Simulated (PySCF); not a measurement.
Job file and geometry (Å, from GFN2-xTB) of an NMR shielding run on SMILES [BH2-]1[NH+](CCC)[BH2-][NH2+]1, C3H14B2N2, GIAO PBE0/pcSseg-1 NMR shielding, non-relativistic, gas phase in PySCF 2.14.0, density-fitted response routines; density fitting, a coarse starting grid and PySCF grid level 2 are the driver's defaults:

```
$ OMP_NUM_THREADS=1 python probes_run.py task.json out

{"job": {"kind": "nmr", "xc": "PBE0", "basis": "pcSseg-1"}, "charge": 0, "multiplicity": 1}
C     -3.043762     0.468370     0.117606
C     -1.773784    -0.362321     0.251689
C     -0.608729     0.256041    -0.518008
N      0.623978    -0.500833    -0.336741
B      1.395069    -0.392451     1.049756
N      2.692572     0.189537     0.342212
B      1.942223     0.034007    -1.047600
H     -3.862611     0.005714     0.663093
H     -3.333496     0.557779    -0.927311
H     -2.888014     1.467973     0.516112
H     -1.493032    -0.442885     1.303259
H     -1.958978    -1.372957    -0.122667
H     -0.432713     1.273614    -0.163924
H     -0.853864     0.308199    -1.585908
H      0.432720    -1.464484    -0.583623
H      1.594472    -1.460212     1.531916
H      0.899072     0.397955     1.783772
H      2.919571     1.141992     0.594816
H      3.528918    -0.369183     0.446266
H      2.444461    -0.797866    -1.731732
H      1.767008     1.078953    -1.583455
```

Question: What does the program print?

Answer: 
```
coarse grid: 16240 points
cycle   1  E = -281.5599145798  dE =  6.183e-01  |g| = 4.378e-01  |ddm| = 3.753e+00
cycle   2  E = -281.5691867873  dE = -9.272e-03  |g| = 4.338e-01  |ddm| = 8.424e-01
cycle   3  E = -281.6175863127  dE = -4.840e-02  |g| = 5.319e-02  |ddm| = 4.140e-01
cycle   4  E = -281.6181333085  dE = -5.470e-04  |g| = 2.489e-02  |ddm| = 6.203e-02
cycle   5  E = -281.6182589566  dE = -1.256e-04  |g| = 3.989e-03  |ddm| = 1.575e-02
cycle   6  E = -281.6182618601  dE = -2.904e-06  |g| = 1.643e-03  |ddm| = 4.411e-03
final grid: 153232 points
cycle   7  E = -281.6497020174  dE = -6.815e-05  |g| = 9.999e-03  |ddm| = 3.455e-02
cycle   8  E = -281.6496936176  dE =  8.400e-06  |g| = 1.181e-02  |ddm| = 1.907e-02
cycle   9  E = -281.6497273534  dE = -3.374e-05  |g| = 8.622e-04  |ddm| = 1.004e-02
cycle  10  E = -281.6497275032  dE = -1.497e-07  |g| = 2.339e-04  |ddm| = 6.516e-04
cycle  11  E = -281.6497275137  dE = -1.052e-08  |g| = 6.327e-05  |ddm| = 1.994e-04
cycle  12  E = -281.6497275146  dE = -9.529e-10  |g| = 1.704e-05  |ddm| = 7.319e-05
converged SCF energy = -281.6497275146

GIAO shielding tensors (ppm)
atom      isotropic    diamagn.    paramagn.     s11        s22        s33       span
  0 C      173.266     245.001     -71.735    163.732    167.559    188.508     24.775
  1 C      159.663     249.287     -89.624    142.992    162.752    173.246     30.254
  2 C      127.073     247.750    -120.677    100.410    119.470    161.341     60.931
  3 N      224.595     321.782     -97.187    201.841    224.339    247.606     45.765
  4 B      112.415     192.296     -79.881     98.690    107.032    131.522     32.832
  5 N      247.349     318.677     -71.328    236.653    238.688    266.706     30.053
  6 B      112.618     191.274     -78.657     97.411    108.308    132.136     34.725
  7 H       30.484      26.902       3.583     25.837     27.651     37.965     12.128
  8 H       30.866      28.491       2.375     26.524     28.976     37.098     10.573
  9 H       30.853      29.019       1.834     26.352     29.236     36.972     10.620
 10 H       29.996      32.649      -2.654     25.132     30.912     33.943      8.811
 11 H       30.707      32.312      -1.605     25.739     30.748     35.633      9.895
 12 H       29.207      33.670      -4.463     25.007     30.655     31.961      6.954
 13 H       29.049      32.752      -3.704     24.365     29.541     33.240      8.875
 14 H       30.147      35.459      -5.312     22.152     29.610     38.677     16.525
 15 H       28.373      32.263      -3.890     24.690     28.969     31.459      6.769
 16 H       28.685      32.584      -3.899     24.311     30.391     31.352      7.041
 17 H       29.927      30.640      -0.713     23.127     26.819     39.835     16.708
 18 H       30.047      29.000       1.047     23.442     25.995     40.704     17.261
 19 H       28.340      31.232      -2.891     24.731     28.614     31.677      6.946
 20 H       28.673      31.226      -2.553     24.825     29.445     31.748      6.923
```

Size and cost of the density-fitted run: 189 basis functions, 66 s wall time on 1 thread of an Arm Neoverse N1, shared host; peak memory 0.85 GiB.
